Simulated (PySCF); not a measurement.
Computed vibrations of Hf2O2(CH3)4

Hf2O2(CH3)4 (singlet). PySCF 2.14.0, RKS PBE0, Hf def2-SVP with ECP60, O def2-SVP, C def2-SVP, H def2-SVP; non-relativistic Hamiltonian with scalar-relativistic core potentials where named; density fitting; no spin-orbit coupling. Central differences of gradients.

```xyz
20

Hf    0.0000    0.0000    1.4839
Hf    0.0000    0.0000   -1.4847
O     1.2942    0.0000    0.0006
O    -1.2942    0.0000    0.0006
C     0.0000    1.8742    2.7117
H     0.0000    2.8018    2.1126
H    -0.8863    1.9234    3.3734
H     0.8863    1.9234    3.3734
C     0.0000   -1.8742    2.7117
H     0.0000   -2.8018    2.1126
H     0.8863   -1.9234    3.3734
H    -0.8863   -1.9234    3.3734
C     0.0000    1.8765   -2.7081
H     0.0000    1.6369   -3.7893
H    -0.8855    2.5116   -2.5224
H     0.8855    2.5116   -2.5224
C     0.0000   -1.8765   -2.7081
H     0.0000   -1.6369   -3.7893
H     0.8855   -2.5116   -2.5224
H    -0.8855   -2.5116   -2.5224
```

Run from Python with OMP_NUM_THREADS=4. Where DIIS fails, smearing, a level shift and second-order steps follow.
It took 11 min on 4 threads of Arm Neoverse V1 (shared host).

Question: What are the harmonic wavenumbers and infrared intensities?

Answer: Modes are labelled in C2v; negative numbers are unstable modes, those under 60 cm⁻¹ near the noise; a finer grid moves soft modes by up to 10 cm⁻¹.
| cm⁻¹ | km/mol | symmetry |
| --- | --- | --- |
| -62 | – | a2 |
| -55 | – | b2 |
| 4 | 0.0 | a2 |
| 30 | 0.0 | b2 |
| 58 | 0.0 | b1 |
| 82 | 5.3 | b2 |
| 85 | 0.0 | b1 |
| 91 | 0.0 | a2 |
| 95 | 0.0 | b2 |
| 119 | 0.0 | a1 |
| 130 | 0.2 | a1 |
| 208 | 0.0 | a2 |
| 221 | 0.0 | a1 |
| 264 | 3.4 | b1 |
| 408 | 6.0 | b1 |
| 421 | 13.4 | b1 |
| 449 | 3.1 | b2 |
| 472 | 148.0 | a1 |
| 473 | 0.0 | a2 |
| 477 | 36.6 | b2 |
| 487 | 0.0 | a2 |
| 492 | 1.9 | a1 |
| 504 | 3.5 | b1 |
| 524 | 147.8 | b1 |
| 526 | 0.2 | b2 |
| 532 | 33.8 | a1 |
| 551 | 4.4 | a1 |
| 638 | 199.1 | b2 |
| 694 | 637.1 | a1 |
| 701 | 8.9 | a1 |
| 1173 | 23.5 | b1 |
| 1177 | 24.2 | a1 |
| 1178 | 51.3 | b1 |
| 1181 | 13.7 | a1 |
| 1394 | 9.0 | b1 |
| 1399 | 0.0 | a2 |
| 1400 | 4.2 | a1 |
| 1400 | 11.0 | b2 |
| 1401 | 3.6 | b1 |
| 1404 | 0.0 | a2 |
| 1406 | 6.1 | a1 |
| 1408 | 8.1 | b2 |
| 3009 | 0.0 | b1 |
| 3010 | 0.1 | b1 |
| 3011 | 2.3 | a1 |
| 3013 | 1.5 | a1 |
| 3098 | 0.0 | a2 |
| 3100 | 19.1 | b2 |
| 3104 | 4.1 | b1 |
| 3107 | 13.2 | a1 |
| 3119 | 0.0 | a2 |
| 3120 | 11.3 | b2 |
| 3123 | 4.1 | b1 |
| 3123 | 7.6 | a1 |

Question: Is this a minimum?

Answer: No: 2 unstable; the lowest moves the atoms so:
```
Hf   0.00  0.00  0.00
Hf   0.00  0.00  0.00
O    0.00  0.01  0.00
O    0.00 -0.01  0.00
C   -0.01  0.00  0.00
H   -0.02  0.00  0.00
H   -0.02 -0.01  0.00
H   -0.02  0.01  0.00
C    0.01  0.00  0.00
H    0.02  0.00  0.00
H    0.02  0.01  0.00
H    0.02 -0.01  0.00
C    0.00  0.00  0.00
H   -0.41  0.00  0.00
H    0.20  0.20  0.29
H    0.20 -0.20 -0.29
C    0.00  0.00  0.00
H    0.41  0.00  0.00
H   -0.20 -0.20  0.29
H   -0.20  0.20 -0.29
```
